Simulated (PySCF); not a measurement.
**Magnetisability: `C=C(CCl)CNC=O`, C₅H₈ClNO**

Geometry (Å), atoms numbered from 1 in this order:
```xyz
16

C    -0.9440    1.3502    1.0680
C    -0.8504    0.3778    0.1738
C    -1.9542   -0.6031   -0.0545
Cl   -1.4343   -2.2533    0.4394
C     0.4132    0.1595   -0.6258
N     1.3558   -0.6640    0.1070
C     2.4405   -0.1387    0.7018
O     2.7937    1.0114    0.6211
H    -0.1360    2.0446    1.2202
H    -1.8229    1.4894    1.6746
H    -2.2154   -0.6761   -1.1111
H    -2.8379   -0.3663    0.5362
H     0.9177    1.1118   -0.8039
H     0.1857   -0.3221   -1.5810
H     1.0719   -1.6112    0.3056
H     3.0089   -0.9011    1.2669
```

Theory: GIAO PBE/pcSseg-1 magnetisability, rotational g tensor and spin-rotation constants, non-relativistic, gas phase in PySCF 2.14.0. Geometry: GFN2-xTB.

(1) What are the magnetisability and the molar susceptibility?

(2) Split it along the inertial axes a, b, c into diamagnetic and paramagnetic parts about the centre of mass, with the quadrupole moment.

(3) And the rotational g tensor?

Answers

(1) Isotropic -1230 × 10⁻³⁰ J/T², or -74.1 × 10⁻⁶ cm³/mol; principal values -1356, -1234, -1100 × 10⁻³⁰ J/T², anisotropy 222 × 10⁻³⁰ J/T² (root of half the summed squared differences of the principal values). The susceptibility is in cgs units.

(2) 
| axis | χ (10⁻⁶ cm³/mol) | diamagnetic (10⁻⁶ cm³/mol) | paramagnetic (10⁻⁶ cm³/mol) | summed x² of all electrons (Å²) | quadrupole Θ (D Å) |
| --- | --- | --- | --- | --- | --- |
| a | -67.3 | -530.8 | 463.5 | 253.4 | -16.31 |
| b | -78.1 | -1214.6 | 1136.5 | 92.3 | +10.24 |
| c | -76.8 | -1466.6 | 1389.8 | 32.9 | +6.07 |

Anisotropies 2χaa − χbb − χcc = +20.3 and 2χbb − χaa − χcc = -12.2 × 10⁻⁶ cm³/mol. Θ is traceless in Buckingham's convention.

(3) 
| axis | rotational constant (GHz) | g | nuclear part | electronic part |
| --- | --- | --- | --- | --- |
| a | 2.8638 | -0.0337 | 0.5899 | -0.6236 |
| b | 1.0196 | -0.0143 | 0.5301 | -0.5444 |
| c | 0.8348 | -0.0113 | 0.5337 | -0.5450 |

Asymmetric top; isotopes 12C, 35Cl, 1H, 14N, 16O; no vibrational averaging.

The PySCF run behind this (16 atoms in its input) took 82 s of wall time on one thread of Arm Neoverse N1, with a peak memory of 0.71 GiB. The host was shared, so the time is rough.
